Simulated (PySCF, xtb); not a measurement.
Be(Br)(iPr) (C3H7BeBr), SMILES [Br][Be][CH](C)C.

GFN2-xTB (xtb 6.7.1) at its own geometry gives an orbital gap of 4.85 eV and a dipole moment of 3.21 D.

The structure is a stationary point at ωB97X-D3(BJ)/def2-SVP. The structure was generated by enumeration; whether it is a known compound was not checked. The values are those of a single conformer.

### Question
What does PBE/def2-TZVP in PySCF give? (An estimate is asked for; the answer gives what the named calculation found.)

### Answer
gap 5.38 eV (levels -6.37 and -0.99 eV), dipole 0.95 D.
